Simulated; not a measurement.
Results of a calculation; reference values are marked as such.
Problem. Coulomb parameter of the 5d shell of the platinum ion Pt+ in the model configuration [Xe] 4f14 5d7.5 6s1.5, as a second difference U = [E(n + 0.5) + E(n - 0.5) - 2 E(n)] / (0.5)^2 with all orbitals relaxed. "Bare": the charge of the atom changes with n. "Screened": the 6s shell takes up the change at fixed total charge, which measures U(5d,5d) + U(6s,6s) - 2 U(5d,6s). Code: a radial shooting solver on a logarithmic mesh with Libxc functionals. Model: scalar-relativistic Kohn-Sham, PBE, spin-unpolarised, spherical densities, finite nucleus; Fermi nuclear charge, rms radius 5.427 fm. Estimate both.

Solution. U(bare) = 11.402 eV, U(screened by 6s) = 1.217 eV, against the Slater integral F0(5d,5d) = 15.703 eV with frozen orbitals.

Time and hardware: 5 timed runs behind this took 0.2 to 0.21 s of wall time each (median 0.2 s), on one thread of Arm Neoverse N1. The hosts were shared, so the times are rough.
